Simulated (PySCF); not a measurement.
Screening by computed properties: pick the candidate that meets the target.

Species are written as SMILES; each is one conformer at its optimised geometry, gas phase, non-relativistic unless stated. Electronic properties by PySCF.

Dipoles, sizes and rotational constants follow the conformer. The torsions of the flexible species, by atom-mapped SMILES:
- `[CH3:1][O:2][Si@H:3]1[CH2:4][C@@:5]([CH3:6])([F:7])[CH2:8]1`: C1–O2–Si3–C4 178°
- `[CH2:1]=[C:2]([C:3]([F:4])=[C:5]([F:6])[F:7])[C:8]([CH3:9])([CH3:10])[CH3:11]`: C1–C2–C3–F4 -136°, C1–C2–C8–C9 -19°
- `[CH:1]#[C:2][C:3]1=[CH:4][CH2:5][C@H:6]1[O:7][CH:8]=[O:9]`: C5–C6–O7–C8 -141°, C6–O7–C8–O9 1°
- `[Cl:1][c:2]1[cH:3][cH:4][c:5]([P:6]2[CH2:7][CH2:8]2)[cH:9][cH:10]1`: C4–C5–P6–C7 68°
- `[NH2:1][C:2](=[O:3])[C:4]([F:5])([F:6])[F:7]`: N1–C2–C4–F5 -172°, H–N1–C2–O3 0°, H–N1–C2–O3 -179°
- `[F:1][C:2]([F:3])([F:4])[Si@H:5]([SiH3:6])[CH2:7][SiH3:8]`: F1–C2–Si5–Si6 -70°, C2–Si5–C7–Si8 56°

(1) Wanted: dipole moment above 3.4 D (PBE0/pcSseg-1) and HOMO energy below -7.1 eV (PBE0/pcSseg-1), at GFN2-xTB geometries. Which candidate meets both?
A. `FC(F)(F)[Si@H]([SiH3])C[SiH3]`
B. `CO[Si@H]1C[C@@](C)(F)C1`
C. `C=C(C(F)=C(F)F)C(C)(C)C`
D. `NC(=O)C(F)(F)F`
E. `C#CC1=CC[C@H]1OC=O`
F. `Clc1ccc(P2CC2)cc1`

(2) Wanted: smallest rotational constant above 0.7 GHz (GFN2-xTB) and HOMO–LUMO gap below 7 eV (PBE0/pcSseg-1), at GFN2-xTB geometries. Which candidate meets both?
A. `NC(=O)C(F)(F)F`
B. `CO[Si@H]1C[C@@](C)(F)C1`
C. `FC(F)=C(F)C(=C)C(C)(C)C`
D. `C#CC1=CC[C@H]1OC=O`

Answers

(1) D. Computed values:
```csv
species,dipole moment,HOMO energy
Clc1ccc(P2CC2)cc1,1.60 D,-6.84 eV
C=C(C(F)=C(F)F)C(C)(C)C,1.98 D,-6.95 eV
C#CC1=CC[C@H]1OC=O,2.26 D,-7.23 eV
FC(F)(F)[Si@H]([SiH3])C[SiH3],2.75 D,-8.91 eV
CO[Si@H]1C[C@@](C)(F)C1,2.94 D,-7.69 eV
NC(=O)C(F)(F)F,3.84 D,-8.45 eV
```

(2) D. Computed values:
```
                species  smallest rotational constant  HOMO–LUMO gap
FC(F)=C(F)C(=C)C(C)(C)C                     0.629 GHz        6.22 eV
CO[Si@H]1C[C@@](C)(F)C1                     0.866 GHz        8.38 eV
     C#CC1=CC[C@H]1OC=O                     0.928 GHz        6.05 eV
         NC(=O)C(F)(F)F                     2.037 GHz        8.05 eV
```

Cost: 6 timed runs behind this (PBE0/pcSseg-1 NMR shielding; inputs of 9 to 22 atoms) needed 9.5 to 92 s of wall time each (median 52 s), on one thread of various Arm Neoverse and Intel Xeon processors (where recorded). Some hosts were shared, so the times are rough.
